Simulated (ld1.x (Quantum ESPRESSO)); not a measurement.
# Logarithmic derivatives: carbon, ultrasoft

carbon, ultrasoft, made with ld1.x (Quantum ESPRESSO) 7.5 (LDA (PZ), scalar-relativistic). Core [He], reference 2s2 2p2. Waves: 2s (bound): rcut 1.00, rcutus 1.35 bohr; 2s channel at 2.45 Ry: rcut 1.00, rcutus 1.35 bohr; 2p (bound): rcut 2.65, rcutus 3.40 bohr; 2p channel at 0.1 Ry: rcut 2.65, rcutus 3.40 bohr; 3d channel at 0.45 Ry: rcut 1.85, rcutus 2.55 bohr; 3d channel at 2.95 Ry: rcut 1.85, rcutus 2.55 bohr. Local part: all-electron potential smoothed inside 1.05 bohr (lloc = -1). Core correction: Bessel-smoothed model core inside 1.30 bohr. Augmentation charge: built from norm-conserving waves at rcut, not smoothed further.

The phase is arctan(r·u′/u) with u = r·R(r), unwrapped; energies in Ry, scanned from -3 to 5 Ry. A pole is an energy at which the radial function vanishes at the test radius. The pseudo phase is shifted by a multiple of π to meet the all-electron one at the reference energy, and phase errors are pseudo minus all-electron; the curves can meet again beyond the range given. Levels narrower than the energy grid can be missing from the lists of poles.

```json
{"channel": "s", "radius (bohr)": "3.72", "reference energy (Ry)": "-1.00", "poles, all-electron": "-0.96, 1.69", "poles, pseudo": "-0.96, 1.69", "unbroken range about the reference energy with phases within 0.05 rad": "the whole range", "phase error 1 Ry above the reference energy (rad)": "-0.000"}
{"channel": "p", "radius (bohr)": "3.72", "reference energy (Ry)": "-0.40", "poles, all-electron": "-0.31, 1.89", "poles, pseudo": "-0.30", "unbroken range about the reference energy with phases within 0.05 rad": "-0.4 to -0.2", "phase error 1 Ry above the reference energy (rad)": "+1.018"}
{"channel": "d", "radius (bohr)": "3.72", "reference energy (Ry)": "0.45", "poles, all-electron": "1.52, 4.51", "poles, pseudo": "1.52, 3.56, 4.65", "unbroken range about the reference energy with phases within 0.05 rad": "below 3.5", "phase error 1 Ry above the reference energy (rad)": "-0.000"}
```

The ghost test of this file was not conclusive. Its overlap operator is not positive definite in a basis up to 400 Ry (lowest eigenvalue p -6.71), so the file is unfit for use: the generalised eigenproblem breaks down once the basis is large enough, and its test numbers describe a broken file.

Phases in the d channel:

```
E (Ry)  all-electron  pseudo
 -3.00         1.422   1.422
 -2.76         1.416   1.416
 -2.52         1.409   1.409
 -2.28         1.402   1.402
 -2.04         1.394   1.394
 -1.80         1.384   1.384
 -1.56         1.372   1.372
 -1.32         1.358   1.358
 -1.08         1.340   1.340
 -0.84         1.317   1.317
 -0.60         1.287   1.287
 -0.36         1.244   1.244
 -0.12         1.175   1.175
  0.12         1.051   1.051
  0.36         0.759   0.759
  0.60        -0.105  -0.105
  0.84        -1.031  -1.032
  1.08        -1.354  -1.354
  1.32        -1.496  -1.496
  1.56        -1.584  -1.584
  1.80        -1.655  -1.656
  2.04        -1.731  -1.732
  2.28        -1.838  -1.840
  2.52        -2.058  -2.061
  2.76        -2.806  -2.809
  3.00        -4.023  -4.023
  3.24        -4.391  -4.394
  3.48        -4.525  -4.550
  3.72        -4.596  -7.711
  3.96        -4.642  -7.769
  4.20        -4.677  -7.806
  4.44        -4.705  -7.833
  4.68        -4.731  -7.857
  4.92        -4.756  -7.879
```

Time and hardware: the calculation behind this took 4.1 s on one thread (processor not recorded).
